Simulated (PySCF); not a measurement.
From one molecule to another.

First species: 4-bromophenol, C6H5BrO.
Numbering: `[OH:1][c:2]1[cH:3][cH:4][c:5]([Br:6])[cH:7][cH:8]1` (hydrogens: H9 on O1; H10 on C3; H11 on C4; H12 on C7; H13 on C8)

Second species: B(CNMe)H3, C2H6BN.
SMILES: `[H]B([H])([H])<-[C-]#[N+]C`

Levels: wB97X-D/def2-SVPD for dipole moment, HOMO energy, LUMO energy, HOMO–LUMO gap, static isotropic polarisability and electronic spatial extent ⟨r²⟩ about the centre of nuclear charge; TDDFT wB97X-D/def2-SVPD for lowest singlet excitation; PBE0-D3(BJ)/def2-SVP for rotational constant A and rotational constant C. Geometries: PBE0-D3(BJ)/def2-SVP. Each species is one conformer at its optimised geometry, gas phase, non-relativistic unless stated; the electronic structure was computed with PySCF and density fitting.

The conformers computed, where there is a choice (atom-mapped SMILES and torsion angles):
- `[OH:1][c:2]1[cH:3][cH:4][c:5]([Br:6])[cH:7][cH:8]1`: H–O1–C2–C3 180°

(1) Which of the two has the higher dipole moment, and by how much?

(2) Which of the two has the higher rotational constant C, and by how much?

(3) Which of the two has the higher LUMO energy, and by how much?

(4) Which has the higher ⟨r²⟩?

(5) Which has the higher HOMO–LUMO gap?

(6) Which has the higher static isotropic polarisability?

(7) Which of the two has the higher S1 energy, and by how much?

(8) Which of the two has the higher rotational constant A, and by how much?

Results:

(1) The second: 6.48 D against 2.36 D, a difference of 4.12 D.

(2) The second: 3.495 GHz against 0.572 GHz, a difference of 2.923 GHz.

(3) The second: 1.53 eV against 0.99 eV, a difference of 0.54 eV.

(4) The first: 1720 bohr² against 394 bohr², a difference of 1326 bohr².

(5) The second: 11.48 eV against 9.31 eV, a difference of 2.17 eV.

(6) The first: 95.6 au against 54.6 au, a difference of 41.0 au.

(7) The second: 6.41 eV against 4.96 eV, a difference of 1.45 eV.

(8) The second: 68.186 GHz against 5.648 GHz, a difference of 62.538 GHz.

On the first: The principal polarisabilities are 58.6, 94.1 and 134.2 au; their mean is the isotropic value. The dipole equals about 7.9 × 10⁻³⁰ C·m (1 D = 3.33564 × 10⁻³⁰ C·m). The calculation is non-relativistic and has no spin–orbit coupling, an omission that weighs most on bromine.

On the second: Point group C3v permits a dipole; with 6.48 D the species has a pure rotational spectrum. S1 lies 5.07 eV below the HOMO–LUMO gap.

Wall times with 10 to 13 atoms in the input: TDDFT wB97X-D/def2-SVPD (2 runs), 21 to 57 s each; PBE0-D3(BJ)/def2-SVP geometry optimisation (2 runs), 8.2 to 73 s each. They ran on one thread of Intel Xeon Platinum 8488C (where recorded). This isn't a like-for-like benchmark. Some hosts were shared, so the times are rough.
